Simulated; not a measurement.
Reactions of `C[O][GeH]([OH])[F]`.

Computed with an electronic-structure code on PBE0-D4/def2-TZVP structures; ΔE is electronic, products minus reactants. CCSD(T)/CBS adds triple-zeta CCSD(T) − MP2 to the extrapolated MP2 energy (def2 sets, frozen cores). This one scheme is used for every species, atoms too. DFT in def2-TZVPP. Open shells (•) are unrestricted, without spin–orbit coupling. Spin–orbit coupling would lower the free atoms: a little for C, F, O; clearly for Ge. For Ge outer-core shells are correlated without core-valence functions, so the limit isn't a true one: a few kJ/mol of doubt a bond, and 10 to 20 or more in all where bonds break to atoms. Scalar relativity is left out up to krypton. One conformer a species, not always the lowest.

| reaction | CCSD(T)/CBS(def2) (kJ/mol) |
| --- | --- |
| `C[O][GeH]([OH])[F]` → C• + F• + Ge• + 5 H• + 2 O• | ? |
| `C[O][GeH]([OH])[F]` + `Cl[SiH]1CS1` → `C[O][Ge]([OH])([F])[Cl]` + `C1[SiH2]S1` | 27 |
| `C[O][GeH]([OH])[F]` + H₂S → `[OH][GeH]([F])[SH]` + CH₃OH | -2 |
| `C[O][GeH]([OH])[F]` + `C=C([SiH3])[SiH3]` → `[OH][GeH]([F])[SiH3]` + `C=C([SiH3])OC` | 89 |
| `C[O][GeH]([OH])[F]` + `[AlH3]` → `C[O][GeH]([F])[AlH2]` + H₂O | ? |
| `C[O][GeH]([OH])[F]` + `BN` → `N[BH][GeH]([OH])[F]` + CH₃OH | 43 |
| `C[O][GeH]([OH])[F]` → F• + `C[O][GeH][OH]`• | 578 |
| `C[O][GeH]([OH])[F]` → CH₃OH + `[OH][Ge][F]` | ? |
| `C[O][GeH]([OH])[F]` + H₂S → `C[O][GeH]([F])[SH]` + H₂O | -7 |
| `C[O][GeH]([OH])[F]` + `FC1O[SiH2][SiH2]1` → `C[O][GeH2][OH]` + `FC1(F)O[SiH2][SiH2]1` | 116 |

Fill in the missing values. (An estimate is asked.)

The program gave: `C[O][GeH]([OH])[F]` → C• + F• + Ge• + 5 H• + 2 O•: +3678.0 kJ/mol; `C[O][GeH]([OH])[F]` + `[AlH3]` → `C[O][GeH]([F])[AlH2]` + H₂O: +19.3 kJ/mol; `C[O][GeH]([OH])[F]` → CH₃OH + `[OH][Ge][F]`: +78.1 kJ/mol.

Largest T1 diagnostic: 0.015, for `C[O][GeH][OH]`•.

Wall times of runs on species here (3 to 13 atoms): PBE0-D4/def2-TZVPP single point (21 runs), 0.2 to 7.5 s each; PBE0-D4/def2-TZVP vibrational analysis (13 runs), 0.8 s to 2.4 min each. They ran on 2 to 4 threads of various AMD EPYC, Arm Neoverse and Intel Xeon processors (where recorded). Some hosts were shared, and the program was a development build.
